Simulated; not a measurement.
Results of a calculation; reference values are marked as such.
Question: All-electron atom: the nobelium ion No2+ in [Rn] 5f13 7s1 (not the ground configuration). Level of theory: Dirac Kohn-Sham, PBEsol, spin-unpolarised, spherical densities, finite nucleus; open shells fill j = l - 1/2 first; Fermi nuclear charge, rms radius 5.9 fm (estimated from 0.836 A^(1/3) + 0.57 fm) (a radial shooting solver on a logarithmic mesh with Libxc functionals). Some entries of the table are withheld. Estimate them.

| orbital | occ. | eigenvalue (Ry) | <r^2> (bohr^2) | <1/r> (bohr^-1) |
|---|---|---|---|---|
| 1s1/2 | 2 | -10983.92 | (1) | 149.4 |
| 2s1/2 | 2 | -2138.025 | 0.002791 | 38.78 |
| 2p1/2 | 2 | -2073.101 | 0.001867 | 38.90 |
| 2p3/2 | 4 | -1596.636 | 0.003020 | 25.71 |
| 3s1/2 | 2 | -557.7480 | 0.01817 | 13.90 |
| 3p1/2 | 2 | -527.1260 | 0.01609 | 13.85 |
| 3p3/2 | 4 | -414.4277 | 0.02210 | 10.34 |
| 3d3/2 | 4 | -366.2311 | 0.01636 | 10.24 |
| 3d5/2 | 6 | -344.9188 | 0.01792 | 9.621 |
| 4s1/2 | 2 | (2) | 0.08256 | 5.963 |
| 4p1/2 | 2 | -136.7475 | 0.08112 | 5.863 |
| 4p3/2 | 4 | -105.8756 | 0.1065 | 4.661 |
| 4d3/2 | 4 | -83.14521 | (3) | 4.491 |
| 4d5/2 | 6 | -77.72968 | (4) | 4.271 |
| 4f5/2 | 6 | -47.76626 | 0.09902 | 4.038 |
| 4f7/2 | 8 | -46.24382 | 0.1025 | 3.956 |
| 5s1/2 | 2 | -36.14835 | 0.3338 | 2.720 |
| 5p1/2 | 2 | -30.09220 | 0.3536 | 2.610 |
| 5p3/2 | 4 | -21.93766 | 0.4650 | 2.145 |
| 5d3/2 | 4 | -13.07831 | (5) | 1.927 |
| 5d5/2 | 6 | -11.87959 | (6) | 1.837 |
| 6s1/2 | 2 | -6.20060 | 1.603 | 1.132 |
| 6p1/2 | 2 | -4.35627 | 1.971 | (7) |
| 6p3/2 | 4 | -3.06704 | 2.854 | (8) |
| 5f5/2 | 6 | -2.09858 | 1.209 | 1.334 |
| 5f7/2 | 7 | -1.91804 | 1.298 | 1.292 |
| 7s1/2 | 1 | -1.32068 | 10.18 | 0.4178 |

Answer: 
(1) 1s1/2 <r^2> (bohr^2): 0.0001931
(2) 4s1/2 eigenvalue (Ry): -151.1657
(3) 4d3/2 <r^2> (bohr^2): 0.1031
(4) 4d5/2 <r^2> (bohr^2): 0.1107
(5) 5d3/2 <r^2> (bohr^2): 0.5562
(6) 5d5/2 <r^2> (bohr^2): 0.6014
(7) 6p1/2 <1/r> (bohr^-1): 1.010
(8) 6p3/2 <1/r> (bohr^-1): 0.8105

Run time: the calculation behind this took 0.19 s (wall time) on one thread (processor not recorded).
